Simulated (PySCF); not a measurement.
## Diatomics of Cs with the halogens

HF with double-zeta basis sets in PySCF, for the lowest determinant that a PBE0 search found; no spin–orbit coupling. De refers to high-spin ground-configuration atoms. A positive dipole means M(−)Cs(+).

```tsv
M	basis	reference	state (unpaired electrons)	Re (Å)	ωe (cm⁻¹)	De (eV)	μ (D)
F	def2-SVP	RHF	singlet (closed shell)	2.433	362	2.84	8.75
Cl	def2-SVPD	RHF	singlet (closed shell)	3.072	193	3.43	12.04
Br	def2-SVP	RHF	singlet (closed shell)	3.215	145	3.08	12.05
I	def2-SVP	RHF	singlet (closed shell)	3.487	111	2.76	13.22
At	def2-SVP	RHF	singlet (closed shell)	3.575	94.8	2.51	13.28
```

The shortest bond is that of CsF (2.433 Å), the longest that of CsAt (3.575 Å).

The rows differ in basis set, which adds steps of its own.

Down a group the atoms grow and get heavier, so bonds lengthen and wavenumbers fall; this series shows no clear exception.

Spin–orbit coupling is left out, which matters for elements this heavy, above all for dissociation energies. Where the molecule has an RHF reference, its open-shell atoms are computed with UHF. Hartree–Fock leaves out correlation, which carries a large part of most bond energies and some tenths to 1 eV of ionisation energies.
